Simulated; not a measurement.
[Pd(edt)2]2- (C₄H₄PdS₄²⁻) was relaxed with PBE-D4 (def2-SVPD) in these states: charge -2 singlet, charge -2 triplet. The geometries follow in no particular order.

In the def2 sets Pd takes a core potential; there is no spin–orbit coupling. A multiply charged anion in the gas phase is held together partly by the finite basis.

A:

```xyz
13

Pd    0.000    0.000    0.000
S     1.804    0.458    1.459
C     1.057    0.235    3.044
C    -0.246   -0.115    3.219
S    -1.371   -0.394    1.887
H     1.714    0.397    3.919
H    -0.658   -0.239    4.239
S    -1.804   -0.458   -1.459
C    -1.057   -0.235   -3.044
C     0.246    0.115   -3.219
S     1.371    0.394   -1.887
H    -1.714   -0.397   -3.919
H     0.658    0.240   -4.239
```

B:

```xyz
13

Pd    0.000    0.000    0.000
S     0.080    1.755   -1.716
C     1.698    2.373   -1.529
C     2.613    1.910   -0.608
S     2.315    0.626    0.530
H     2.002    3.197   -2.202
H     3.614    2.382   -0.582
S    -0.080   -1.754    1.717
C    -1.698   -2.373    1.528
C    -2.613   -1.911    0.608
S    -2.315   -0.625   -0.529
H    -2.002   -3.197    2.202
H    -3.614   -2.382    0.582
```

Problem. Judge from the bond lengths which geometry belongs to which state (an estimate).

Solution. A is the charge -2 singlet (Pd1–S8 2.365 Å, Pd1–S11 2.365 Å, Pd1–S2 2.365 Å); B is the charge -2 triplet (Pd1–S8 2.456 Å, Pd1–S11 2.456 Å, Pd1–S2 2.456 Å).

At PBE-D4/def2-SVPD the highest occupied level of the charge -2 singlet lies above zero (up to 3.80 eV). The electron is either unbound and held by the finite basis, or the level is raised by self-interaction error. At PBE-D4/def2-SVPD the highest occupied level of the charge -2 triplet lies above zero (up to 4.44 eV).

Run times: of two timed runs behind this (PBE-D4/def2-SVPD relaxation; inputs of 13 atoms), the shorter took 11 s of wall time and the longer 20 s, on 4 threads of AMD EPYC 9R45. Launch command: `dft run in.yaml --threads 4 --pin off --events-out ev --progress --plain --max-ram 8704MiB`. The hosts were shared with other jobs. The program was a development build.
